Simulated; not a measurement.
Reaction (formal exchange of groups at the Al–Si bond): `O[SiH](F)[AlH2]` + `FC1N[SiH2]1` → `F[C@H]1N[Si@@H]1[AlH2]` + `O[SiH2]F`

Program: an electronic-structure code. Geometries: PBE0-D4/def2-TZVP. ΔE: electronic, gas phase. CCSD(T)/CBS adds triple-zeta CCSD(T) − MP2 to the extrapolated MP2 energy (def2 sets, frozen cores). Functionals use def2-TZVPP. HSE06 is defined as in plane-wave codes. One conformer a species, not always the lowest.

`O[SiH](F)[AlH2]`:

```xyz
8

O    -0.870   -0.154   -1.543
Si    0.466   -0.241   -0.586
F     1.013   -1.755   -0.552
Al   -0.305    0.466    1.653
H    -0.762   -0.244   -2.493
H     1.578    0.525   -1.224
H    -1.137   -0.528    2.568
H     0.017    1.932    2.177
```

`FC1N[SiH2]1`:

Z-matrix (Å, degrees):
```
C
N 1 1.422
Si 1 1.850 2 61.2
F 1 1.380 2 114.9 3 116.1
H 1 1.091 2 118.4 3 -114.4
H 2 1.006 1 124.7 3 143.5
H 3 1.478 1 123.7 2 97.3
H 3 1.483 1 120.1 2 -105.1
```

`F[C@H]1N[Si@@H]1[AlH2]`:

Cartesian coordinates in Å:
```
F -0.067 2.164 1.733
C -0.416 1.212 0.806
N -0.006 1.496 -0.515
Si 0.852 0.065 0.026
Al 0.037 -2.145 -0.577
H -1.449 0.914 0.987
H -0.696 1.619 -1.240
H 2.282 0.359 0.296
H 0.938 -3.445 -0.463
H -1.474 -2.240 -1.054
```

`O[SiH2]F`:

Z-matrix (Å, degrees):
```
Si
F 1 1.596
O 1 1.630 2 111.0
H 1 1.482 2 106.0 3 121.4
H 1 1.474 2 108.2 3 -116.3
H 3 0.958 1 119.1 2 71.8
```

```csv
level,ΔE (kJ/mol),difference from CCSD(T)/CBS
r2SCAN-D4,-32.6,-5.0
HSE06-D4,-27.4,0.2
BHLYP-D4,-21.9,5.7
ωB97M-V,-23.9,3.7
B2PLYP,-26.6,1.0
r2SCAN,-32.4,-4.8
PBE0,-26.6,1.0
HSE06,-27.0,0.6
BHLYP,-21.4,6.2
CAM-B3LYP,-20.4,7.2
MP2/def2-SVP,-29.9,-2.3
CCSD/def2-SVP,-26.3,1.3
MP2/def2-TZVPP,-30.8,-3.2
SCS-MP2/def2-TZVPP,-27.9,-0.3
CCSD/def2-TZVPP,-26.1,1.5
HF/def2-QZVPP,-17.5,10.1
CCSD(T)/CBS,-27.6,0
```

Largest T1 diagnostic among the species: 0.015.

From BLYP to BHLYP (50 % exact exchange), in def2-TZVPP and without D4, ΔE moves by +4.8 kJ/mol. In def2-TZVPP, CCSD(T) changes the Hartree–Fock value by −11.8 kJ/mol (the triples alone add −3.4 kJ/mol) and MP2 changes it by −13.1 kJ/mol.

CCSD(T)/CBS has its own doubt, a few kJ/mol and more with outer-core shells, so smaller differences from it don't rank the levels.

Wall times of runs on species here (6 to 10 atoms): HSE06-D4/def2-TZVPP single point, 1.7 s on 2 threads; BHLYP-D4/def2-TZVPP single point (4 runs), 1.7 to 3.7 s each on 2 to 4 threads; r2SCAN-D4/def2-TZVPP single point (4 runs), 2.9 to 7.5 s each on 2 to 4 threads; wB97M-V/def2-TZVPP single point (4 runs), 6 to 14 s each on 2 to 4 threads; PBE0-D4/def2-TZVP relaxation (4 runs), 12 to 71 s each on 2 to 4 threads; PBE0-D4/def2-TZVP vibrational analysis (4 runs), 38 s to 2.8 min each on 2 to 4 threads. They ran on Arm Neoverse V1 or Arm Neoverse V2 (where recorded). Some hosts were shared with other jobs. The program was a development build.
